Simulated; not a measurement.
The numbers below are computed, except where a source is named.
The polonium ion Po13+, 71 electrons, occupied as [Kr] 4d10 4f14 5s1.75 5p6 5d3 6s0.25 (fractional occupations, a model configuration).

Level of theory: Dirac Kohn-Sham, exchange-only B88, spin-unpolarised, spherical densities, point nucleus; open shells are shared between the two j in proportion to 2j + 1 (a radial shooting solver on a logarithmic mesh with Libxc functionals).

Energy parts (eV):
| part | energy |
|---|---|
| total | -603851.81 |
| kinetic | 710183.72 |
| electron-nucleus | -1517067.20 |
| Hartree | 213783.75 |
| exchange | -10752.08 |

Orbitals (lengths in bohr, moments of r in powers of bohr; <r^-3> diverges for s and p1/2; r(max) is where P^2 peaks):
orbital  occ.  eigenvalue (eV)    r(max)      <r^2>  <r^-3>  small-component weight
1s1/2       2        -93369.89  0.009467  0.0003352       -                1.03e-01
2s1/2       2        -17037.62   0.05545   0.005013       -                2.40e-02
2p1/2       2        -16384.71   0.04040   0.003515       -                2.41e-02
2p3/2       4        -13926.79   0.04835   0.004693   25480                2.10e-02
3s1/2       2        -4317.169    0.1561    0.03245       -                8.10e-03
3p1/2       2        -4022.477    0.1452    0.02942       -                8.05e-03
3p3/2       4        -3469.897    0.1612    0.03570    6082                7.15e-03
3d3/2       4        -2989.946    0.1249    0.02712    1071                7.05e-03
3d5/2       6        -2873.229    0.1292    0.02882   864.7                6.81e-03
4s1/2       2        -1186.591    0.3497     0.1541       -                2.83e-03
4p1/2       2        -1057.864    0.3468     0.1557       -                2.73e-03
4p3/2       4        -920.2597    0.3789     0.1858    1524                2.39e-03
4d3/2       4        -711.5176    0.3690     0.1905   245.9                2.19e-03
4d5/2       6        -685.7595    0.3786     0.2006   193.8                2.10e-03
4f5/2       6        -413.8640    0.3311     0.2096   44.31                1.76e-03
4f7/2       8        -407.7633    0.3354     0.2151   41.92                1.72e-03
5s1/2    1.75        -398.1362    0.7425     0.6822       -                8.61e-04
5p1/2       2        -350.6506    0.7701     0.7484       -                7.88e-04
5p3/2       4        -319.3641    0.8361     0.8748   350.7                6.96e-04
5d3/2     1.2        -247.5009    0.9137      1.087   48.74                5.65e-04
5d5/2     1.8        -242.4221    0.9342      1.132   38.69                5.47e-04
6s1/2    0.25        -190.5489     1.456      2.407       -                3.32e-04
6p1/2       0        -172.1346     1.541      2.703       -                3.05e-04
6p3/2       0        -161.8630     1.646      3.044   117.9                2.80e-04
7s1/2       0        -113.3423     2.494      6.426       -                1.74e-04

The highest occupied level is 6s1/2 at -190.55 eV. The density falls to 0.001 e/bohr^3 at r = 2.28 bohr. Summed over all electrons, <r^2> = 17.03 bohr^2, which gives a Langevin (diamagnetic) susceptibility term of -13.5 x 10^-6 cm^3/mol.

Timing: the calculation behind this took 0.19 s on one thread (processor not recorded).
